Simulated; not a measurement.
All-electron atom: Rn2+ in [Hg] 6p4.

All-electron calculation, scalar-relativistic Kohn-Sham, r2SCAN, spin-polarised, spherical densities, finite nucleus; open shells are filled with parallel spins first (spin-orbit coupling, left out, can overturn this in heavy ions); meta-GGA in the generalised Kohn-Sham scheme; Fermi nuclear charge, rms radius 5.6915 fm. Program: a radial shooting solver on a logarithmic mesh with Libxc functionals.

Energy parts (eV):
| part | energy |
|---|---|
| total | -640802.13 |
| kinetic | 734334.32 |
| electron-nucleus | -1605624.65 |
| Hartree | 241902.46 |
| exchange-correlation | -11414.26 |

Orbitals (lengths in bohr, moments of r in powers of bohr; r(90%) holds 90 % of the orbital's charge):
[
 {"orbital": "1s up", "occ.": "1", "eigenvalue (eV)": "-98689.17", "r(90%)": "0.0277"},
 {"orbital": "1s down", "occ.": "1", "eigenvalue (eV)": "-98689.09", "r(90%)": "0.0277"},
 {"orbital": "2s up", "occ.": "1", "eigenvalue (eV)": "-18020.85", "r(90%)": "0.0985"},
 {"orbital": "2s down", "occ.": "1", "eigenvalue (eV)": "-18020.84", "r(90%)": "0.0985"},
 {"orbital": "2p up", "occ.": "3", "eigenvalue (eV)": "-15286.05", "r(90%)": "0.0948"},
 {"orbital": "2p down", "occ.": "3", "eigenvalue (eV)": "-15286.00", "r(90%)": "0.0948"},
 {"orbital": "3s up", "occ.": "1", "eigenvalue (eV)": "-4447.931", "r(90%)": "0.239"},
 {"orbital": "3s down", "occ.": "1", "eigenvalue (eV)": "-4447.906", "r(90%)": "0.239"},
 {"orbital": "3p up", "occ.": "3", "eigenvalue (eV)": "-3671.517", "r(90%)": "0.248"},
 {"orbital": "3p down", "occ.": "3", "eigenvalue (eV)": "-3671.482", "r(90%)": "0.248"},
 {"orbital": "3d up", "occ.": "5", "eigenvalue (eV)": "-2924.794", "r(90%)": "0.233"},
 {"orbital": "3d down", "occ.": "5", "eigenvalue (eV)": "-2924.758", "r(90%)": "0.233"},
 {"orbital": "4s up", "occ.": "1", "eigenvalue (eV)": "-1083.464", "r(90%)": "0.510"},
 {"orbital": "4s down", "occ.": "1", "eigenvalue (eV)": "-1083.394", "r(90%)": "0.510"},
 {"orbital": "4p up", "occ.": "3", "eigenvalue (eV)": "-828.2338", "r(90%)": "0.551"},
 {"orbital": "4p down", "occ.": "3", "eigenvalue (eV)": "-828.1629", "r(90%)": "0.551"},
 {"orbital": "4d up", "occ.": "5", "eigenvalue (eV)": "-546.0317", "r(90%)": "0.591"},
 {"orbital": "4d down", "occ.": "5", "eigenvalue (eV)": "-545.9503", "r(90%)": "0.591"},
 {"orbital": "4f up", "occ.": "7", "eigenvalue (eV)": "-239.0198", "r(90%)": "0.639"},
 {"orbital": "4f down", "occ.": "7", "eigenvalue (eV)": "-238.9278", "r(90%)": "0.638"},
 {"orbital": "5s up", "occ.": "1", "eigenvalue (eV)": "-225.1059", "r(90%)": "1.09"},
 {"orbital": "5s down", "occ.": "1", "eigenvalue (eV)": "-224.8965", "r(90%)": "1.09"},
 {"orbital": "5p up", "occ.": "3", "eigenvalue (eV)": "-150.6666", "r(90%)": "1.25"},
 {"orbital": "5p down", "occ.": "3", "eigenvalue (eV)": "-150.5308", "r(90%)": "1.25"},
 {"orbital": "5d up", "occ.": "5", "eigenvalue (eV)": "-67.2904", "r(90%)": "1.59"},
 {"orbital": "5d down", "occ.": "5", "eigenvalue (eV)": "-67.0294", "r(90%)": "1.58"},
 {"orbital": "6s up", "occ.": "1", "eigenvalue (eV)": "-41.9683", "r(90%)": "2.61"},
 {"orbital": "6s down", "occ.": "1", "eigenvalue (eV)": "-40.0845", "r(90%)": "2.59"},
 {"orbital": "6p up", "occ.": "3", "eigenvalue (eV)": "-26.1085", "r(90%)": "3.21"},
 {"orbital": "6p down", "occ.": "1", "eigenvalue (eV)": "-24.0077", "r(90%)": "3.25"}
]

The highest occupied level is 6p down at -24.008 eV. The spin density at the nucleus is -20.45 e/bohr^3 (1s -1.93, 2s 0.89, 3s 1.26, 4s 1.20, 5s 5.12, 6s -27.01). For comparison, the ionisation energy in NIST's Atomic Spectra Database is 29 eV (semi-empirical). In exact Kohn-Sham theory the highest level is minus the ionisation energy, but local and semilocal functionals leave it too shallow, through self-interaction and a potential that decays too fast; potentials with the right tail come closer. The electron density at the nucleus is 4.092e+06 e/bohr^3 (large components only). Summed over all electrons, <r^2> = 55.82 bohr^2, which gives a Langevin (diamagnetic) susceptibility term of -44.2 x 10^-6 cm^3/mol. The density falls to 0.001 e/bohr^3 at r = 3.99 bohr.

Cost: the run behind this took 0.36 s on one thread of Arm Neoverse N1. The host was shared, so the time is rough.
